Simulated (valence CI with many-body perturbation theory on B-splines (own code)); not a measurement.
Forbidden lines of Rn LXXII

Method: configuration interaction combined with many-body perturbation theory (CI+MBPT): five valence electrons over a frozen Dirac-Fock core [Ne], radial functions for each j: 9 s, 9 p, 8 d, 6 f, 3 g, 1 h, with the one-electron correlation potential Σ1, the two-electron term Σ2, the three-electron term Σ3, Breit, model QED; selected CI, second order for the rest (own B-spline code, finite nucleus).

The last digits are not significant, and no measured levels were compared; by estimate large intervals hold to a few tenths of a per cent, small ones and those within an open d or f shell to about a per cent. Among the levels kept, up to 620 cm⁻¹ of a level comes from second order outside the variational space, and about a tenth of that is noise between levels of different J, which matters for small intervals.

Lines 1 to 16 of 16 in falling wavelength, among levels below 1533.6 eV, chosen from the decays that carry over 1 % of a level's rate. Wavelengths and rates use the calculated energies. Electric multipoles are in the length gauge, E1 and E2 with the static RPA response of the core. Weak lines are less certain than strong ones. Lines between different terms over intervals too small for the method are left out, as are lines whose strength nearly cancels. The highest levels of a list are the least certain.

Levels are named by their leading jj configuration (3d3/2^4 stands for four electrons in 3d with j = 3/2), which in mixed levels can hold well under half, so a name can repeat and another be missing. Letters in brackets count levels of one name in rising energy.

| λ vac (Å) | Upper | Lower | Type | A (s⁻¹) | Branch % |
| --- | --- | --- | --- | --- | --- |
| 75.61 | (3s^2 3p1/2 3p3/2 3d5/2) J=9/2 | (3s^2 3p1/2 3p3/2 3d3/2) J=7/2 | M1 | 2.52e+07 | 26.9 |
| 17.68 | (3s^2 3p1/2 3p3/2 3d5/2) J=7/2 [a] | (3s^2 3p1/2^2 3d5/2) J=5/2 | M1 | 2.02e+09 | 48.4 |
| 17.31 | (3s^2 3p1/2 3p3/2 3d5/2) J=9/2 | (3s^2 3p1/2^2 3d5/2) J=5/2 | E2 | 6.86e+07 | 73.0 |
| 17.27 | (3s^2 3p1/2 3p3/2 3d3/2) J=5/2 [a] | (3s^2 3p1/2^2 3d3/2) J=3/2 | M1 | 1.11e+09 | 7.5 |
| 17.18 | (3s^2 3p1/2 3p3/2^2) J=3/2 | (3s^2 3p1/2^2 3p3/2) J=3/2 | M1 | 3.46e+09 | 98.6 |
| 17.18 | (3s^2 3p1/2 3p3/2^2) J=3/2 | (3s^2 3p1/2^2 3p3/2) J=3/2 | E2 | 3.83e+07 | 1.1 |
| 17.16 | (3s^2 3p1/2 3p3/2 3d3/2) J=1/2 [a] | (3s^2 3p1/2^2 3d3/2) J=3/2 | M1 | 2.21e+09 | 11.6 |
| 17.12 | (3s^2 3p3/2^3) J=3/2 | (3s^2 3p1/2 3p3/2^2) J=1/2 | M1 | 8.63e+08 | 3.6 |
| 16.93 | (3s^2 3p1/2 3p3/2 3d3/2) J=7/2 | (3s^2 3p1/2^2 3d3/2) J=3/2 | E2 | 8.17e+07 | 2.6 |
| 16.86 | (3s^2 3p1/2 3p3/2^2) J=5/2 | (3s^2 3p1/2^2 3p3/2) J=3/2 | M1 | 5.84e+08 | 28.0 |
| 16.86 | (3s^2 3p1/2 3p3/2^2) J=5/2 | (3s^2 3p1/2^2 3p3/2) J=3/2 | E2 | 1.40e+08 | 6.7 |
| 16.68 | (3s^2 3p3/2^3) J=3/2 | (3s^2 3p1/2 3p3/2^2) J=5/2 | M1 | 9.26e+08 | 3.9 |
| 16.44 | (3s^2 3p1/2 3p3/2^2) J=1/2 | (3s^2 3p1/2^2 3p3/2) J=3/2 | M1 | 1.88e+09 | 91.6 |
| 16.44 | (3s^2 3p1/2 3p3/2^2) J=1/2 | (3s^2 3p1/2^2 3p3/2) J=3/2 | E2 | 1.13e+08 | 5.5 |
| 16.38 | (3s^2 3p3/2^3) J=3/2 | (3s^2 3p1/2 3p3/2^2) J=3/2 | M1 | 3.75e+09 | 15.6 |
| 9.979 | (3s 3p1/2^2 3d3/2^2) J=5/2 | (3s^2 3p1/2^2 3d3/2) J=3/2 | E2 | 1.42e+09 | 1.2 |

Cost: the run behind this took 3 min on one thread of AMD EPYC 7R43 (Zen 3). The host was shared with other jobs, which can slow a run.
